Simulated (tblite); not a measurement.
Computed with GFN2-xTB (tblite): harmonic, unscaled wavenumbers at the GFN2-xTB geometry, gas phase. Errors from tens to a few hundred cm⁻¹ against measured bands are possible. Modes of hydrogen on phosphorus and silicon can be 10 to 20 % off. One conformer each. Thermal functions are those of the rigid rotor and harmonic oscillator, without mixing of conformers.

Question: Order these by their zero-point energy, highest first (kcal/mol).
A. `PCCP1CCSCC1`
B. `C[C@@H]1C[C@H](F)CP1C`
C. `F[C@H]([SiH2]N(C)C)CCF`
D. `C[C@@H]1CCS[C@@H]1CF`
E. `Cc1ocpc1N(C)C`
F. `[C-]#[N+]C1CC1`
G. `FC(F)[C@H]1CC(=S)C[SiH2]1`

Answer: A (115.5), C (109.8), B (105.1), D (100.2), E (94.9), G (73.4), F (49.2).

```
                   SMILES  atoms  mass (u)  symmetry number  modes under 300 cm⁻¹  ZPE (kcal/mol)  S translation (cal/(mol K))  S rotation  S vibration      S    Cp
              PCCP1CCSCC1     23    180.03                1                    10           115.5                         41.5        31.1         35.8  108.4  45.4
  CN(C)[SiH2][C@@H](F)CCF     22    153.08                1                    11           109.8                         41.0        30.0         38.3  109.4  45.1
    C[C@@H]1C[C@H](F)CP1C     20    134.07                1                     7           105.1                         40.6        29.0         24.3   93.9  37.3
     C[C@@H]1CCS[C@@H]1CF     19    134.06                1                     6           100.2                         40.6        28.7         21.4   90.7  33.9
            Cc1ocpc1N(C)C     19    143.05                1                     8            94.9                         40.8        29.3         27.0   97.1  38.4
FC(F)[C@H]1CC(=S)C[SiH2]1     17    166.01                1                     6            73.4                         41.3        30.3         28.9  100.4  38.6
           [C-]#[N+]C1CC1     10     67.04                1                     2            49.2                         38.6        24.8          6.8   70.2  18.8
```

Entropies and Cp are for 298.15 K and 1 bar.

Run times: of two of the runs behind this (GFN2-xTB harmonic vibrations; inputs of 17 to 22 atoms), the shorter took 1.1 s of wall time and the longer 1.7 s, on one thread of Intel Xeon. The hosts were shared with other jobs, which can slow a run.
